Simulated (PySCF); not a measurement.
C₄H₇Al.
Numbering: `[AlH2:1][C@@H:2]1[C@H:3]2[CH2:4][C@@H:5]12` (hydrogens: H6, H7 on Al1; H8 on C2; H9 on C3; H10, H11 on C4; H12 on C5)

Computed by this run: PBE0-D3(BJ)/def2-SVP geometry optimisation, gas phase (PySCF); density fitting, grid level 1; the optimiser is geomeTRIC in internal coordinates, started from a GFN2-xTB structure with every atom displaced at random (about 0.01 Å).

Geometry at step 2:
```
atom  x, y, z in Å
Al1     2.0406   -0.5816   -0.8071
C2      0.4709   -0.4053    0.3375
C3     -0.8656   -0.2216   -0.3596
C4     -1.6376    0.3304    0.7911
C5     -0.3003    0.8861    0.4068
H6      3.2679   -1.5220   -0.4081
H7      2.0488    0.2182   -2.1851
H8      0.4304   -1.0269    1.2499
H9     -1.1203   -0.2894   -1.4190
H10    -2.5161    0.9448    0.5579
H11    -1.7204   -0.2669    1.7117
H12    -0.0259    1.8977    0.1097
```

Q: What forces act on the atoms?

A: 
```tsv
atom	Fx (eV/Å)	Fy (eV/Å)	Fz (eV/Å)
Al1	0.073	-0.015	0.025
C2	-0.092	-0.092	-0.095
C3	0.092	-0.066	-0.074
C4	0.044	0.080	-0.016
C5	-0.034	0.013	0.117
H6	-0.072	0.045	-0.008
H7	0.016	0.009	-0.009
H8	0.019	0.025	0.012
H9	-0.012	0.023	0.083
H10	-0.010	-0.019	0.013
H11	-0.018	0.013	0.000
H12	-0.007	-0.016	-0.048
```

The largest, 0.16 eV/Å, acts on C2; the rms over all components is 0.051 eV/Å. The forces sum to zero within rounding, as they must for an isolated molecule in no field.

Q: Give the force on C2 in Eh/bohr and in nN.

A: 0.161 eV/Å ÷ 51.422 = 0.00313 Eh/bohr, and 0.161 eV/Å × 1.602 = 0.26 nN.

Q: How far is this geometry from the end of the optimisation?

A: 0.007 eV above it, and 0.055 Å rms away after alignment. The bonds farthest from their final lengths, with half the difference of the two atoms' forces along the bond (positive lengthens):

```json
{"bond": "C2–C3", "now (Å)": "1.518", "final (Å)": "1.509", "force along bond (eV/Å)": "-0.08"}
{"bond": "Al1–H6", "now (Å)": "1.597", "final (Å)": "1.591", "force along bond (eV/Å)": "-0.08"}
{"bond": "C4–C5", "now (Å)": "1.498", "final (Å)": "1.494", "force along bond (eV/Å)": "-0.06"}
{"bond": "C2–C5", "now (Å)": "1.506", "final (Å)": "1.510", "force along bond (eV/Å)": "+0.03"}
{"bond": "C3–C5", "now (Å)": "1.461", "final (Å)": "1.464", "force along bond (eV/Å)": "+0.06"}
{"bond": "C3–C4", "now (Å)": "1.492", "final (Å)": "1.494", "force along bond (eV/Å)": "+0.06"}
```

The angle farthest from its final value is Al1–C2–C3, 116.7° against 119.7°.

What follows is the cost of the whole optimisation. On AMD EPYC 9R45, one thread, shared host with 96 logical CPUs at a one-minute load of 33, this took 15 s wall and 0.47 GiB of memory at its peak.
